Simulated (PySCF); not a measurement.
Isomers of C8H7N.

All values: PBE0/def2-SVPD (PySCF) at GFN2-xTB geometries, gas phase, one conformer each. Core orbitals are frozen in the response; Δα² is half the sum of the squared differences of the principal polarisabilities.

Question: Rank by polarisability anisotropy Δα, lowest first.
A. o-tolunitrile (`c1ccc(c(c1)C#N)C`)
B. `C#Cc1ncccc1C`
C. `Cc1ccc(C#N)cc1` (p-tolunitrile)
D. `[CH:1]#[C:2]/[C:3]([CH:4]=[CH2:5])=[C:6](/[CH3:7])[C:8]#[N:9]` with C2–C3–C4–C5 1°
E. `C1[C@@H]2C=C[C@H]1C=C2C#N`
F. `CC#Cc1cccnc1`

Answer: E (5.75 Å³), A (9.34 Å³), B (10.92 Å³), C (11.28 Å³), D (11.63 Å³), F (14.04 Å³).

Question: Rank by HOMO–LUMO gap, highest first.
A. `CC#CC1=CC=CN=C1`
B. `[N:1]#[C:2][CH2:3][c:4]1[cH:5][cH:6][cH:7][cH:8][cH:9]1` with C2–C3–C4–C5 -89° (benzyl cyanide)
C. `CC1=CC=C(C#N)C=C1` (p-tolunitrile)
D. `c1ccn2cccc2c1` (indolizine)
E. `C1=C[C@H]2C=C(C#N)[C@@H]1C2`

Answer: B (6.92 eV), C (6.07 eV), A (5.70 eV), E (5.44 eV), D (4.73 eV).

Question: Rank by mean static polarisability, lowest first.
A. `CC#Cc1cccnc1`
B. o-tolunitrile (`Cc1ccccc1C#N`)
C. `N#CC1=C[C@@H]2C=C[C@H]1C2`
D. `C#Cc1ncccc1C`
E. `[N:1]#[C:2][CH2:3][c:4]1[cH:5][cH:6][cH:7][cH:8][cH:9]1` with C2–C3–C4–C5 -89° (benzyl cyanide)
F. `[CH:1]#[C:2]/[C:3]([CH:4]=[CH2:5])=[C:6](/[CH3:7])[C:8]#[N:9]` with C2–C3–C4–C5 1°

Answer: C (12.94 Å³), E (13.58 Å³), B (14.12 Å³), D (14.73 Å³), A (15.39 Å³), F (15.79 Å³).

All values together:

| SMILES | μ (D) | HOMO (eV) | LUMO (eV) | α (Å³) | Δα (Å³) |
| --- | --- | --- | --- | --- | --- |
| N#CC1=C[C@@H]2C=C[C@H]1C2 | 4.76 | -7.09 | -1.65 | 12.94 | 5.75 |
| Cc1ccc(C#N)cc1 | 5.32 | -7.53 | -1.46 | 14.43 | 11.28 |
| Cc1ccccc1C#N | 4.35 | -7.63 | -1.55 | 14.12 | 9.34 |
| C#C/C(C=C)=C(/C)C#N | 4.36 | -7.06 | -2.42 | 15.79 | 11.63 |
| c1ccn2cccc2c1 | 1.13 | -5.50 | -0.78 | 14.76 | 11.05 |
| C#Cc1ncccc1C | 2.53 | -7.07 | -1.36 | 14.73 | 10.92 |
| N#CCc1ccccc1 | 4.03 | -7.64 | -0.72 | 13.58 | 5.85 |
| CC#Cc1cccnc1 | 2.67 | -6.85 | -1.14 | 15.39 | 14.04 |

Conformers: `[CH:1]#[C:2]/[C:3]([CH:4]=[CH2:5])=[C:6](/[CH3:7])[C:8]#[N:9]` with C2–C3–C4–C5 1°; `[N:1]#[C:2][CH2:3][c:4]1[cH:5][cH:6][cH:7][cH:8][cH:9]1` with C2–C3–C4–C5 -89°.

Cost: 8 timed runs behind this (TDDFT PBE0/def2-SVPD; inputs of 16 atoms) needed 33 s to 1.9 min of wall time each (median 46 s), on one thread of various Arm Neoverse and Intel Xeon processors (where recorded). Some hosts were shared with other jobs, which can slow a run.
